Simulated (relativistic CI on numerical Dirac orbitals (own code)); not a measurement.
## Calculated levels, Ts XIV

Calculated at this level of theory: Dirac-Coulomb-Breit CI, separate exchange-only KLI orbitals for each configuration, model QED (radiative potential, 1s self-energy scaled to tabulated hydrogen-like ionisation energies up to Z = 110 and extrapolated), unscaled Slater integrals (own radial code, finite nucleus).

CI space (outside the closed core [Xe] 4f14 5d10 5f14): 6s2 6p6 6d4, 6s2 6p6 6d3 7s, 6s2 6p6 6d3 6f, 6s2 6p5 6d5, 6s2 6p6 6d3 7p, 6s2 6p6 6d2 7s 7p, 6s2 6p6 6d2 6f 7s, 6s2 6p6 6d3 6g, 6s2 6p6 6d2 5g 7p, 6s2 6p6 6d3 8s, 6s2 6p6 6d2 7s2, 6s2 6p6 6d 6f 7s2, 6s2 6p6 6d 7s2 7p, 6s2 6p6 6d 6g 7s2, 6s2 6p6 6d 7s2 8s, 6p6 6d6, 6p5 6d7. Double excitations out of closed p, d and f shells are left out; levels of such configurations are missing from the list, as are those of other unlisted configurations, and high levels can miss mixing partners.

The lowest level is 6s2 6p6 6d4 3P_0, with 59 % of that term; Hund's rules for 6s2 6p6 6d4 give 5D with J = 0, of which the calculation keeps J, while another term leads.

```tsv
No.	Configuration	Term	J	E (cm⁻¹)	%	Next component (%)	Lifetime (s)
1	6s2 6p6 6d4	3P	0	0	59	29 5D	
2	6s2 6p6 6d4	5D	1	51705	61	39 3P	2.80e-04
3	6s2 6p6 6d4	3F	4	69524	29	23 3H	
4	6s2 6p6 6d4	5D	2	69789	43	16 3F	7.20e-03
5	6s2 6p6 6d4	3F	3	75104	29	24 5D	2.53e-01
6	6s2 6p6 6d4	5D	0	115823	65	20 1S	9.58e-05
7	6s2 6p6 6d4	5D	2	117508	45	20 3F	1.46e-04
8	6s2 6p6 6d4	3H	4	120689	40	38 5D	2.70e-04
9	6s2 6p6 6d4	5D	3	122385	48	36 3G	2.64e-04
10	6s2 6p6 6d4	3H	5	129310	68	32 3G	4.96e-04
11	6s2 6p6 6d4	3P	1	131669	44	36 3D	2.41e-04
12	6s2 6p6 6d4	1I	6	134341	50	50 3H	2.05e-01
13	6s2 6p6 6d4	3F	3	138647	44	26 3D	3.56e-04
14	6s2 6p6 6d4	3D	2	139709	33	31 3P	8.00e-04
15	6s2 6p6 6d4	3G	4	139992	56	38 1G	1.14e-03
16	6s2 6p6 6d4	3F	2	155626	49	28 3P	1.63e-04
17	6s2 6p6 6d4	3F	4	162722	64	22 1G	4.88e-04
18	6s2 6p6 6d4	3P	2	176477	38	34 1D	1.07e-03
19	6s2 6p6 6d4	5D	4	186421	31	25 1G	1.11e-04
20	6s2 6p6 6d4	3F	3	186643	44	26 5D	9.58e-05
21	6s2 6p6 6d4	3P	0	191317	61	37 1S	2.25e-04
22	6s2 6p6 6d4	3D	1	192644	56	25 3P	7.63e-05
23	6s2 6p6 6d4	3G	5	195472	68	32 3H	1.98e-04
24	6s2 6p6 6d4	3H	6	197659	50	50 1I	2.26e-04
25	6s2 6p6 6d4	3F	2	203643	50	37 3P	1.14e-04
26	6s2 6p6 6d4	3D	3	207478	36	36 1F	1.60e-04
27	6s2 6p6 6d4	1S	0	221438	78	17 3P	2.26e-04
28	6s2 6p6 6d4	3P	1	224300	89	7 3D	1.22e-04
29	6s2 6p6 6d4	3F	3	225186	66	29 1F	1.81e-04
30	6s2 6p6 6d4	1G	4	227544	67	22 3F	1.42e-04
31	6s2 6p6 6d4	1D	2	231422	63	26 3P	1.55e-04
32	6s2 6p6 6d3 7s	5F	1	251329	58	33 3D	2.56e-05
33	6s2 6p6 6d3 7s	5F	2	259481	34	25 3D	1.21e-05
34	6s2 6p6 6d4	3F	4	262025	47	22 1G	7.00e-05
35	6s2 6p6 6d4	1D	2	274385	38	24 3D	6.90e-05
36	6s2 6p6 6d3 7s	5F	3	304884	76	11 3D	1.41e-05
37	6s2 6p6 6d4	1S	0	307540	51	46 3P	4.99e-05
38	6s2 6p6 6d3 7s	5F	2	307927	48	22 5P	1.34e-05
39	6s2 6p6 6d3 7s	5P	1	314461	53	33 3P	1.39e-05
40	6s2 6p6 6d3 7s	5F	4	318398	40	38 3G	1.39e-05
41	6s2 6p6 6d3 7s	3G	5	323015	44	23 3H	1.04e-05
42	6s2 6p6 6d3 7s	3F	2	324724	56	22 5P	6.65e-06
43	6s2 6p6 6d3 7s	3G	3	330584	55	33 3F	9.57e-06
44	6s2 6p6 6d3 7s	3H	4	332192	45	31 1G	9.19e-06
45	6s2 6p6 6d3 7s	1P	1	332792	35	29 3P	7.38e-06
46	6s2 6p6 6d3 7s	3P	0	336627	98	1 6s2 6p6 6d4 3P	8.48e-06
47	6s2 6p6 6d3 7s	5P	3	347138	53	31 3D	8.66e-06
48	6s2 6p6 6d3 7s	3F	2	362777	35	22 3P	6.96e-06
49	6s2 6p6 6d3 7s	5F	4	372394	50	21 3G	8.62e-06
50	6s2 6p6 6d3 7s	5F	5	376339	51	39 3H	9.40e-06
51	6s2 6p6 6d3 7s	3F	3	382496	38	20 5F	7.14e-06
52	6s2 6p6 6d3 7s	3P	1	385724	43	33 5P	8.17e-06
53	6s2 6p6 6d3 7s	3D	2	386042	36	32 5P	7.65e-06
54	6s2 6p6 6d3 7s	3H	6	391813	100		8.38e-06
55	6s2 6p6 6d3 7s	3F	3	392513	42	24 5P	7.11e-06
56	6s2 6p6 6d3 7s	3F	4	392627	47	34 3H	6.54e-06
57	6s2 6p6 6d3 7p	3F°	2	394685	39	33 5G°	2.60e-10
58	6s2 6p6 6d3 7s	3P	1	398321	53	33 3D	6.50e-06
59	6s2 6p6 6d3 7s	3D	3	402452	51	43 3F	6.92e-06
60	6s2 6p6 6d3 7s	3P	0	402672	98	2 6s2 6p6 6d4 3P	5.22e-06
61	6s2 6p6 6d3 7s	1H	5	403560	66	30 3H	6.87e-06
62	6s2 6p6 6d3 7s	3F	4	405439	77	13 1G	6.88e-06
63	6s2 6p6 6d3 7s	3P	2	405758	34	21 1D	5.84e-06
64	6s2 6p6 6d3 7p	3D°	1	407333	42	22 5F°	3.08e-11
65	6s2 6p6 6d3 7s	3F	2	412692	36	29 1D	6.25e-06
66	6s2 6p6 6d3 7s	1F	3	416368	68	12 3F	6.42e-06
67	6s2 6p6 6d3 7s	3D	1	429698	77	15 1P	6.85e-06
68	6s2 6p6 6d3 7s	3D	2	431018	40	29 3P	6.26e-06
69	6s2 6p6 6d3 7s	3G	5	443309	54	26 5F	6.78e-06
70	6s2 6p6 6d3 7p	5G°	3	452428	51	22 3F°	8.28e-11
```

Energies count from the lowest computed level; ° marks odd parity; lifetimes are radiative, by E1, M1, E2, M2, E3 decay to levels of this space only; some are left blank where a channel outside the calculation adds to the decay or the decay crosses a small, uncertain gap.

The mean weight of the leading LS term, summed over parents, in these 70 levels is 53 %, and that of the leading jj configuration (from the same eigenvectors) 93 %, so jj coupling describes them better and the LS labels are nominal.

At this charge energies of transitions that change n are usually good to better than 1 %, and those within a shell (Δn = 0) to a few per cent. Terms inside the open d or f shell come out 10 to 20 % too wide with unscaled integrals. Levels and lines within the n = 5 or 6 shells can be off by up to 10 % or somewhat more, and those that change n by about 2 %, since core polarisation is missing.

LS names give the leading component of a level, which can be under half, so a name can repeat, a term be missing and a line seem to break the LS rules.

Time and hardware: the calculation behind this took 2.2 s of wall time on one thread of Intel Xeon 6975P-C (Granite Rapids). The host was shared, so the time is rough.
